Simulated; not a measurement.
Values are calculated unless marked as measured or tabulated.
Bk73+, configuration [Ar] 3d6.

Level of theory: scalar-relativistic Kohn-Sham, BLYP, spin-polarised, spherical densities, finite nucleus; open shells are filled with parallel spins first (spin-orbit coupling, left out, can overturn this in heavy ions); Fermi nuclear charge, rms radius 5.82 fm (estimated from 0.836 A^(1/3) + 0.57 fm) (a radial shooting solver on a logarithmic mesh with Libxc functionals).

Energy parts (Ry):
part                        energy
total                  -52564.4553
kinetic                 65209.2213
electron-nucleus      -123370.4125
Hartree                  6212.1978
exchange-correlation     -615.4620

Orbitals (lengths in bohr, moments of r in powers of bohr):
| orbital | occ. | eigenvalue (Ry) | <r^2> | <r> |
|---|---|---|---|---|
| 1s up | 1 | -10121.56 | 0.0002246 | 0.01260 |
| 1s down | 1 | -10121.54 | 0.0002246 | 0.01260 |
| 2s up | 1 | -2258.740 | 0.003305 | 0.05264 |
| 2s down | 1 | -2256.991 | 0.003301 | 0.05261 |
| 2p up | 3 | -1916.352 | 0.003031 | 0.04972 |
| 2p down | 3 | -1914.807 | 0.003027 | 0.04968 |
| 3s up | 1 | -847.3888 | 0.01993 | 0.1320 |
| 3s down | 1 | -845.0772 | 0.01997 | 0.1321 |
| 3p up | 3 | -751.0496 | 0.02130 | 0.1356 |
| 3p down | 3 | -748.8357 | 0.02136 | 0.1358 |
| 3d up | 5 | -682.2613 | 0.01727 | 0.1222 |
| 3d down | 1 | -679.5092 | 0.01734 | 0.1224 |

The highest occupied level is 3d down at -9245.2 eV. Summed over all electrons, <r^2> = 0.2968 bohr^2, which gives a Langevin (diamagnetic) susceptibility term of -0.235 x 10^-6 cm^3/mol.

Cost: the calculation behind this took 0.14 s (wall time) on one thread (processor not recorded).
